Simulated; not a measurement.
All-electron atom: the radium ion Ra55+ in [Ar] 3d10 4s2 4p3.

Method: non-relativistic Kohn-Sham, LB94 model potential, spin-polarised, spherical densities, point nucleus; open shells are filled with parallel spins first (spin-orbit coupling, left out, can overturn this in heavy ions); relativity is left out, which matters for an element this heavy; computed with a radial shooting solver on a logarithmic mesh with Libxc functionals.

Energy parts (hartree):
kinetic: 20757.0952
electron-nucleus: -44916.6539
Hartree: 3704.0026
(The LB94 potential has no energy functional, so no total or exchange-correlation energy is given.)

Orbitals (lengths in bohr, moments of r in powers of bohr):
| orbital | occ. | eigenvalue (hartree) | <r> |
|---|---|---|---|
| 1s up | 1 | -3486.687 | 0.01718 |
| 1s down | 1 | -3486.682 | 0.01718 |
| 2s up | 1 | -691.7367 | 0.07186 |
| 2s down | 1 | -691.6670 | 0.07186 |
| 2p up | 3 | -672.6687 | 0.06060 |
| 2p down | 3 | -672.5425 | 0.06061 |
| 3s up | 1 | -250.0904 | 0.1763 |
| 3s down | 1 | -250.0887 | 0.1764 |
| 3p up | 3 | -241.0941 | 0.1671 |
| 3p down | 3 | -241.0644 | 0.1672 |
| 3d up | 5 | -224.6159 | 0.1447 |
| 3d down | 5 | -224.5758 | 0.1448 |
| 4s up | 1 | -125.8296 | 0.3400 |
| 4s down | 1 | -125.5637 | 0.3390 |
| 4p up | 3 | -121.7946 | 0.3344 |
| 4p down | 0 | -121.5639 | 0.3333 |

The highest occupied level is 4p up at -3314.2 eV. For comparison, the ionisation energy in NIST's Atomic Spectra Database is 3368 eV (theoretical). In exact Kohn-Sham theory the highest level is minus the ionisation energy, but local and semilocal functionals leave it too shallow, through self-interaction and a potential that decays too fast; potentials with the right tail come closer. Spin moment in Bohr magnetons: 3. The electron density at the nucleus is 4.923e+05 e/bohr^3. Summed over all electrons, <r^2> = 1.183 bohr^2, which gives a Langevin (diamagnetic) susceptibility term of -0.937 x 10^-6 cm^3/mol.

Run time: the run behind this took 0.21 s of wall time on one thread (processor not recorded).
